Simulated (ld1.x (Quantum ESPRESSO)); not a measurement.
# Bk: excitation energies, all-electron against TM

- Element: berkelium (Bk)
- Generator: ld1.x (Quantum ESPRESSO) 7.5
- Type: norm-conserving Troullier–Martins (Kleinman–Bylander form)
- Functional: PBE
- Relativity: fully relativistic
- Frozen core: [Xe] 4f14 5d10
- Valence charge: 19
- Reference configuration: 5f9 6s2 6p6 6d0 7s2 7p0
- Partial waves: 6p (bound): rc 2.90 bohr; 6d (bound, empty): rc 3.15 bohr; 5f (bound): rc 1.55 bohr; 6s (bound): rc 1.55 bohr
- Local potential: the s channel
- Core correction: none

Open shells are filled in proportion to 2j + 1 (rel_dist='average').

Occupied shells without a wave of their own: 7s. They enter only through the test configuration that unscreens the potential.

Energies are relative to the spin-unpolarised reference configuration 5f9 6s2 6p6 6d0 7s2 7p0; without spin polarisation the order of configurations can differ from experiment.

```
      valence configuration  charge  ΔE all-electron (eV)  error AE − PS (meV)
    5f9 6s2 6p6 6d0 7s1 7p0      +1                 6.546                 -149
    5f9 6s2 6p6 6d0 7s0 7p0      +2                18.738                 -388
    5f8 6s2 6p6 6d0 7s0 7p0      +3                43.053                 -550
    5f9 6s2 6p6 6d1 7s1 7p0       0                 3.025                 -108
   5f10 6s2 6p6 6d0 7s0 7p0      +1                 7.462                 -191
    5f8 6s2 6p6 6d0 7s2 7p0      +1                 9.101                  +56
5f9 6s2 6p6 6d0.5 7s1.5 7p0       0                 1.511                  -54
```

Levels in the configuration 5f8 6s2 6p6 6d0 7s0 7p0:

```json
{"level": "5f j=5/2", "all-electron (eV)": "-32.412", "pseudo (eV)": "-32.525"}
{"level": "5f j=7/2", "all-electron (eV)": "-30.835", "pseudo (eV)": "-30.949"}
{"level": "6s j=1/2", "all-electron (eV)": "-82.002", "pseudo (eV)": "-82.131"}
{"level": "6p j=1/2", "all-electron (eV)": "-60.421", "pseudo (eV)": "-60.643"}
{"level": "6p j=3/2", "all-electron (eV)": "-47.399", "pseudo (eV)": "-47.626"}
```

The 7s level has no wave, so the channel is fitted at the deeper level alone: the likely source of the large errors.

A Bessel basis up to 400 Ry misses an occupied level by 0.86 Ry, so cutoffs and ghosts were not judged.

The calculation behind this took 3.9 s of wall time on one thread (processor not recorded).
